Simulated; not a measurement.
## Nudged elastic band run: C$_{2}$H$_{3}$BO$_{2}$

Input file:

```yaml
crystal:
  periodic: [false, false, false]
  atoms:
    - { symbol: O, position_ang: [2.241889, -1.298259, 1.151898] }
    - { symbol: C, position_ang: [1.441995, -0.516566, 0.913142] }
    - { symbol: B, position_ang: [0.398035, 0.484399, 0.591065] }
    - { symbol: C, position_ang: [-0.493271, -0.03201, -0.445681] }
    - { symbol: O, position_ang: [-1.530289, 0.654071, -0.936251] }
    - { symbol: H, position_ang: [0.388403, 1.537119, 1.168486] }
    - { symbol: H, position_ang: [-0.359618, -1.030298, -0.888385] }
    - { symbol: H, position_ang: [-1.994943, 0.144444, -1.610074] }
basis:
  gaussian: { orbitals: def2-SVP }
hamiltonian:
  xc: cam_b3lyp
  dispersion: d4
neb:
  order_check: false
  images: 5
  f_tol: 0.03
  max_iterations: 60
  final_atoms:
    - { symbol: O, position_ang: [2.43168311, -1.87183526, 1.21086152] }
    - { symbol: C, position_ang: [1.61191314, -1.09738091, 0.88939337] }
    - { symbol: B, position_ang: [-0.19163781, 0.75862527, 0.22063268] }
    - { symbol: C, position_ang: [0.70045384, -0.28390371, 0.51112271] }
    - { symbol: O, position_ang: [-1.36707354, 0.27235898, -0.75917761] }
    - { symbol: H, position_ang: [-0.3952434, 1.92139556, 0.44163506] }
    - { symbol: H, position_ang: [-1.61536598, 0.85292135, -1.49819406] }
    - { symbol: H, position_ang: [-1.08252835, -0.60928128, -1.07207367] }
  initial_path:
    images:
      - { positions_ang: [[2.241889, -1.298259, 1.151898], [1.441995, -0.516566, 0.913142], [0.398035, 0.484399, 0.591065], [-0.493271, -0.03201, -0.445681], [-1.530289, 0.654071, -0.936251], [0.388403, 1.537119, 1.168486], [-0.359618, -1.030298, -0.888385], [-1.994943, 0.144444, -1.610074]] }
      - { positions_ang: [[1.9843868, -1.44718465, 1.06177251], [1.25284581, -0.57540527, 0.76632897], [0.41295411, 0.62580321, 0.60362755], [-0.273499, 0.00430041, -0.47029716], [-1.43704423, 0.33270737, -0.80147619], [0.41723047, 1.67521111, 1.19023063], [-0.49854237, -0.43458366, -0.93619219], [-1.76613059, -0.23794851, -1.46979413]] }
      - { positions_ang: [[1.7268846, -1.5961103, 0.97164701], [1.06369662, -0.63424455, 0.61951595], [0.42787321, 0.76720741, 0.6161901], [-0.05372699, 0.04061082, -0.49491331], [-1.34379946, 0.01134374, -0.66670139], [0.44605794, 1.81330322, 1.21197527], [-0.63746674, 0.16113069, -0.98399938], [-1.53731818, -0.62034103, -1.32951425]] }
      - { positions_ang: [[1.4693824, -1.74503595, 0.88152152], [0.87454744, -0.69308382, 0.47270292], [0.44279232, 0.90861162, 0.62875265], [0.16604501, 0.07692123, -0.51952947], [-1.2505547, -0.31001989, -0.53192658], [0.47488541, 1.95139533, 1.2337199], [-0.77639111, 0.75684503, -1.03180656], [-1.30850577, -1.00273354, -1.18923438]] }
      - { positions_ang: [[1.7901493, -1.78730239, 0.99130152], [1.120336, -0.82784952, 0.61159974], [0.23131561, 0.85861617, 0.49271266], [0.34418129, -0.04335375, -0.17597875], [-1.28939431, -0.1158936, -0.60767692], [0.18484247, 1.94139541, 0.96969162], [-1.0560494, 0.78887047, -1.18726906], [-1.23317997, -0.87158279, -1.15018081]] }
      - { positions_ang: [[2.1109162, -1.82956882, 1.10108152], [1.36612457, -0.96261521, 0.75049655], [0.0198389, 0.80862072, 0.35667267], [0.52231757, -0.16362873, 0.16757198], [-1.32823393, 0.07823269, -0.68342726], [-0.10520046, 1.93139548, 0.70566334], [-1.33570769, 0.82089591, -1.34273156], [-1.15785416, -0.74043203, -1.11112724]] }
      - { positions_ang: [[2.43168311, -1.87183526, 1.21086152], [1.61191314, -1.09738091, 0.88939337], [-0.19163781, 0.75862527, 0.22063268], [0.70045384, -0.28390371, 0.51112271], [-1.36707354, 0.27235898, -0.75917761], [-0.3952434, 1.92139556, 0.44163506], [-1.61536598, 0.85292135, -1.49819406], [-1.08252835, -0.60928128, -1.07207367]] }
```

Launched with:

```bash
$ dft run input.yaml --threads 2 --pin off --max-ram 3072MiB --backend cpu --events-out ev --progress --plain --runs-dir out
```

Output, in part (warnings, iteration lines):

```
NEB end point (image 0): max|allowed force component| = 8.980e-3 eV/Å (the criterion of neb.relax_end_points is 1.000e-2)
NEB end point (image 6): max|allowed force component| = 1.017e-2 eV/Å (the criterion of neb.relax_end_points is 1.000e-2)
NEB iter   1: max|band force component| = 3.802e1 eV/Å  barrier→ = 16.1138 eV  barrier← = 15.7257 eV  Δτ_max = 0.2000 Å  (223 SCF iters)
NEB iter   2: max|band force component| = 1.196e1 eV/Å  barrier→ = 7.2801 eV  barrier← = 6.8919 eV  Δτ_max = 0.1992 Å  (215 SCF iters)
NEB iter   3: max|band force component| = 6.692e0 eV/Å  barrier→ = 5.6398 eV  barrier← = 5.2517 eV  Δτ_max = 0.1937 Å  (185 SCF iters)
NEB iter   4: max|band force component| = 4.934e0 eV/Å  barrier→ = 4.7182 eV  barrier← = 4.3300 eV  Δτ_max = 0.2000 Å  (196 SCF iters)
NEB iter   5: max|band force component| = 4.738e0 eV/Å  barrier→ = 4.3331 eV  barrier← = 3.9450 eV  Δτ_max = 0.0992 Å  (196 SCF iters)
NEB iter   6: max|band force component| = 3.019e0 eV/Å  barrier→ = 4.0847 eV  barrier← = 3.6965 eV  Δτ_max = 0.1037 Å  (179 SCF iters)
NEB iter   7: max|band force component| = 3.222e0 eV/Å  barrier→ = 3.6778 eV  barrier← = 3.2896 eV  Δτ_max = 0.1045 Å  (180 SCF iters)
NEB iter   8: max|band force component| = 4.345e0 eV/Å  barrier→ = 3.1584 eV  barrier← = 2.7702 eV  Δτ_max = 0.0509 Å  (179 SCF iters)
NEB iter   9: max|band force component| = 2.169e0 eV/Å  barrier→ = 2.8071 eV  barrier← = 2.4190 eV  Δτ_max = 0.1025 Å  (175 SCF iters)
NEB iter  10: max|band force component| = 1.617e0 eV/Å  barrier→ = 2.2723 eV  barrier← = 1.8841 eV  Δτ_max = 0.1026 Å  (174 SCF iters)
NEB iter  11: max|band force component| = 1.127e0 eV/Å  barrier→ = 1.8904 eV  barrier← = 1.5022 eV  Δτ_max = 0.2000 Å  (174 SCF iters)
NEB iter  12: max|band force component| = 1.028e0 eV/Å  barrier→ = 1.6999 eV  barrier← = 1.3117 eV  Δτ_max = 0.1924 Å  (188 SCF iters)
NEB iter  13: max|band force component| = 5.910e-1 eV/Å  barrier→ = 1.7555 eV  barrier← = 1.3673 eV  Δτ_max = 0.2000 Å  (185 SCF iters)
NEB iter  14: max|band force component| = 1.740e0 eV/Å  barrier→ = 1.7614 eV  barrier← = 1.3732 eV  Δτ_max = 0.1013 Å  (181 SCF iters)
NEB iter  15: max|band force component| = 7.524e-1 eV/Å  barrier→ = 1.7932 eV  barrier← = 1.4051 eV  Δτ_max = 0.2000 Å  (172 SCF iters)
NEB iter  16: max|band force component| = 1.045e0 eV/Å  barrier→ = 1.8630 eV  barrier← = 1.4748 eV  Δτ_max = 0.1018 Å  (179 SCF iters)
NEB iter  17: max|band force component| = 3.728e0 eV/Å  barrier→ = 1.9547 eV  barrier← = 1.5666 eV  CI = image 1  Δτ_max = 0.2000 Å  (173 SCF iters)
NEB iter  18: max|band force component| = 3.348e0 eV/Å  barrier→ = 2.5020 eV  barrier← = 2.1138 eV  CI = image 1  Δτ_max = 0.1984 Å  (190 SCF iters)
NEB iter  19: max|band force component| = 3.279e0 eV/Å  barrier→ = 3.3204 eV  barrier← = 2.9323 eV  CI = image 1  Δτ_max = 0.2000 Å  (190 SCF iters)
NEB iter  20: max|band force component| = 3.245e0 eV/Å  barrier→ = 4.0178 eV  barrier← = 3.6296 eV  CI = image 1  Δτ_max = 0.1964 Å  (187 SCF iters)
NEB iter  21: max|band force component| = 3.123e0 eV/Å  barrier→ = 4.6450 eV  barrier← = 4.2569 eV  CI = image 1  Δτ_max = 0.1992 Å  (190 SCF iters)
NEB iter  22: max|band force component| = 2.639e0 eV/Å  barrier→ = 4.5973 eV  barrier← = 4.2092 eV  CI = image 1  Δτ_max = 0.1937 Å  (181 SCF iters)
NEB iter  23: max|band force component| = 2.435e0 eV/Å  barrier→ = 4.5050 eV  barrier← = 4.1169 eV  CI = image 1  Δτ_max = 0.1941 Å  (179 SCF iters)
NEB iter  24: max|band force component| = 2.322e0 eV/Å  barrier→ = 4.7192 eV  barrier← = 4.3311 eV  CI = image 1  Δτ_max = 0.1968 Å  (172 SCF iters)
NEB iter  25: max|band force component| = 2.426e0 eV/Å  barrier→ = 4.6922 eV  barrier← = 4.3040 eV  CI = image 1  Δτ_max = 0.1947 Å  (178 SCF iters)
NEB iter  26: max|band force component| = 2.559e0 eV/Å  barrier→ = 4.7231 eV  barrier← = 4.3349 eV  CI = image 1  Δτ_max = 0.1979 Å  (178 SCF iters)
NEB iter  27: max|band force component| = 2.380e0 eV/Å  barrier→ = 4.8117 eV  barrier← = 4.4235 eV  CI = image 1  Δτ_max = 0.1959 Å  (177 SCF iters)
NEB iter  28: max|band force component| = 2.439e0 eV/Å  barrier→ = 4.8704 eV  barrier← = 4.4823 eV  CI = image 1  Δτ_max = 0.1974 Å  (181 SCF iters)
NEB iter  29: max|band force component| = 2.266e0 eV/Å  barrier→ = 4.9206 eV  barrier← = 4.5325 eV  CI = image 1  Δτ_max = 0.1972 Å  (177 SCF iters)
NEB iter  30: max|band force component| = 2.144e0 eV/Å  barrier→ = 4.9860 eV  barrier← = 4.5979 eV  CI = image 1  Δτ_max = 0.1983 Å  (171 SCF iters)
NEB iter  31: max|band force component| = 1.907e0 eV/Å  barrier→ = 4.9943 eV  barrier← = 4.6062 eV  CI = image 1  Δτ_max = 0.1966 Å  (182 SCF iters)
NEB iter  32: max|band force component| = 1.809e0 eV/Å  barrier→ = 4.9424 eV  barrier← = 4.5542 eV  CI = image 1  Δτ_max = 0.1980 Å  (171 SCF iters)
NEB iter  33: max|band force component| = 1.712e0 eV/Å  barrier→ = 4.9928 eV  barrier← = 4.6046 eV  CI = image 1  Δτ_max = 0.1666 Å  (177 SCF iters)
NEB iter  34: max|band force component| = 1.526e0 eV/Å  barrier→ = 4.9314 eV  barrier← = 4.5433 eV  CI = image 1  Δτ_max = 0.0593 Å  (173 SCF iters)
NEB iter  35: max|band force component| = 1.321e0 eV/Å  barrier→ = 4.8939 eV  barrier← = 4.5057 eV  CI = image 1  Δτ_max = 0.1137 Å  (177 SCF iters)
NEB iter  36: max|band force component| = 1.533e0 eV/Å  barrier→ = 4.8013 eV  barrier← = 4.4132 eV  CI = image 1  Δτ_max = 0.0563 Å  (170 SCF iters)
NEB iter  37: max|band force component| = 1.737e0 eV/Å  barrier→ = 4.7261 eV  barrier← = 4.3379 eV  CI = image 1  Δτ_max = 0.1122 Å  (173 SCF iters)
NEB iter  38: max|band force component| = 2.358e0 eV/Å  barrier→ = 4.3664 eV  barrier← = 3.9783 eV  CI = image 1  Δτ_max = 0.1145 Å  (174 SCF iters)
NEB iter  39: max|band force component| = 2.683e0 eV/Å  barrier→ = 3.9279 eV  barrier← = 3.5398 eV  CI = image 1  Δτ_max = 0.1554 Å  (173 SCF iters)
NEB iter  40: max|band force component| = 2.724e0 eV/Å  barrier→ = 3.2626 eV  barrier← = 2.8744 eV  CI = image 1  Δτ_max = 0.1346 Å  (171 SCF iters)
NEB iter  41: max|band force component| = 2.290e0 eV/Å  barrier→ = 2.7270 eV  barrier← = 2.3389 eV  CI = image 1  Δτ_max = 0.0676 Å  (170 SCF iters)
NEB iter  42: max|band force component| = 2.157e0 eV/Å  barrier→ = 2.4851 eV  barrier← = 2.0969 eV  CI = image 1  Δτ_max = 0.1344 Å  (178 SCF iters)
NEB iter  43: max|band force component| = 1.727e0 eV/Å  barrier→ = 2.1961 eV  barrier← = 1.8079 eV  CI = image 1  Δτ_max = 0.2000 Å  (177 SCF iters)
NEB iter  44: max|band force component| = 1.373e0 eV/Å  barrier→ = 1.8543 eV  barrier← = 1.4661 eV  CI = image 1  Δτ_max = 0.1971 Å  (181 SCF iters)
NEB iter  45: max|band force component| = 1.236e0 eV/Å  barrier→ = 1.7221 eV  barrier← = 1.3340 eV  CI = image 1  Δτ_max = 0.1962 Å  (176 SCF iters)
NEB iter  46: max|band force component| = 1.160e0 eV/Å  barrier→ = 1.6414 eV  barrier← = 1.2533 eV  CI = image 1  Δτ_max = 0.1957 Å  (182 SCF iters)
NEB iter  47: max|band force component| = 1.205e0 eV/Å  barrier→ = 1.5924 eV  barrier← = 1.2042 eV  CI = image 1  Δτ_max = 0.1972 Å  (172 SCF iters)
NEB iter  48: max|band force component| = 1.536e0 eV/Å  barrier→ = 1.6764 eV  barrier← = 1.2883 eV  CI = image 1  Δτ_max = 0.1929 Å  (176 SCF iters)
NEB iter  49: max|band force component| = 2.053e0 eV/Å  barrier→ = 2.0549 eV  barrier← = 1.6667 eV  CI = image 1  Δτ_max = 0.1999 Å  (192 SCF iters)
NEB iter  50: max|band force component| = 2.400e0 eV/Å  barrier→ = 2.6961 eV  barrier← = 2.3080 eV  CI = image 1  Δτ_max = 0.1929 Å  (183 SCF iters)
NEB iter  51: max|band force component| = 2.573e0 eV/Å  barrier→ = 2.8555 eV  barrier← = 2.4673 eV  CI = image 1  Δτ_max = 0.1956 Å  (178 SCF iters)
NEB iter  52: max|band force component| = 3.224e0 eV/Å  barrier→ = 3.5802 eV  barrier← = 3.1921 eV  CI = image 1  Δτ_max = 0.2000 Å  (191 SCF iters)
NEB iter  53: max|band force component| = 3.127e0 eV/Å  barrier→ = 4.5432 eV  barrier← = 4.1551 eV  CI = image 1  Δτ_max = 0.2000 Å  (189 SCF iters)
NEB iter  54: max|band force component| = 2.291e0 eV/Å  barrier→ = 4.4025 eV  barrier← = 4.0143 eV  CI = image 1  Δτ_max = 0.2000 Å  (190 SCF iters)
NEB iter  55: max|band force component| = 8.386e-1 eV/Å  barrier→ = 4.3827 eV  barrier← = 3.9946 eV  CI = image 1  Δτ_max = 0.2000 Å  (184 SCF iters)
NEB iter  56: max|band force component| = 1.280e0 eV/Å  barrier→ = 4.3777 eV  barrier← = 3.9896 eV  CI = image 1  Δτ_max = 0.1005 Å  (183 SCF iters)
NEB iter  57: max|band force component| = 8.020e-1 eV/Å  barrier→ = 4.3329 eV  barrier← = 3.9447 eV  CI = image 1  Δτ_max = 0.1004 Å  (178 SCF iters)
NEB iter  58: max|band force component| = 4.864e-1 eV/Å  barrier→ = 4.2990 eV  barrier← = 3.9108 eV  CI = image 1  Δτ_max = 0.1000 Å  (178 SCF iters)
NEB iter  59: max|band force component| = 5.425e-1 eV/Å  barrier→ = 4.2872 eV  barrier← = 3.8991 eV  CI = image 1  Δτ_max = 0.0499 Å  (176 SCF iters)
NEB iter  60: max|band force component| = 1.927e-1 eV/Å  barrier→ = 4.2847 eV  barrier← = 3.8966 eV  CI = image 1  Δτ_max = 0.0988 Å  (176 SCF iters)
Error: NEB band did not converge after 60 iterations: max|band force component| = 1.93e-1 eV/Å (threshold 3.0e-2); raise `neb.max_iterations` in a new run, which can start from the last band evaluated (`neb.initial_path`, with `crystal.atoms` and `neb.final_atoms` set to its first and last images), …
```

It did not converge within its limit. The band didn't meet its force threshold, so its energies are provisional: the largest band force was still 0.19 eV/Å, and over the last iterations the top moved between 4.28 and 4.30 eV. Neighbouring images lie up to 1.7 Å apart, so the band is torn or far too coarse. The orbitals stay closed-shell, which can raise the energy where a bond breaks towards radicals; this wasn't checked here.

Final band (atoms are numbered from 1 in the order of the input):

| image | path coordinate (Å) | energy (kcal/mol) | C2–B3 (Å) | C4–O5 (Å) | C4–H7 (Å) |
| --- | --- | --- | --- | --- | --- |
| 0 | 0.00 | 0.0 | 1.48 | 1.34 | 1.10 |
| 1 | 1.69 | 98.8 | 1.55 | 1.66 | 1.25 |
| 2 | 2.86 | 29.1 | 2.31 | 2.69 | 1.98 |
| 3 | 4.04 | 17.8 | 2.63 | 3.17 | 2.51 |
| 4 | 5.22 | 12.4 | 2.66 | 2.57 | 2.38 |
| 5 | 6.39 | 11.8 | 2.67 | 2.57 | 2.78 |
| 6 | 7.56 | 9.0 | 2.67 | 2.49 | 3.27 |

The run took 8.8 min on 2 threads of Intel(R) Xeon(R) Platinum 8488C (Sapphire Rapids) (shared host), peak memory 0.2 GiB.
